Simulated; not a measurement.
Neutral californium, 98 electrons, occupied as [Rn] 5f10 6d1 7s1 (not the ground configuration). Method: Dirac Kohn-Sham, PBE, spin-unpolarised, spherical densities, finite nucleus; open shells are shared between the two j in proportion to 2j + 1; Fermi nuclear charge, rms radius 5.84 fm (estimated from 0.836 A^(1/3) + 0.57 fm); computed with a radial shooting solver on a logarithmic mesh with Libxc functionals.

X-ray form factor f0, the Fourier transform of the density (f0(0) = 98):

| sin(theta)/lambda (1/angstrom) | f0 (electrons) |
|---|---|
| 0.05 | 96.387 |
| 0.1 | 92.717 |
| 0.15 | 88.225 |
| 0.2 | 83.420 |
| 0.25 | 78.598 |
| 0.3 | 73.977 |
| 0.4 | 65.785 |
| 0.5 | 59.065 |
| 0.6 | 53.524 |
| 0.8 | 44.855 |
| 1 | 38.357 |
| 1.25 | 32.113 |
| 1.5 | 27.091 |
| 2 | 19.677 |

Run time: the run behind this took 0.22 s of wall time on one thread (processor not recorded).
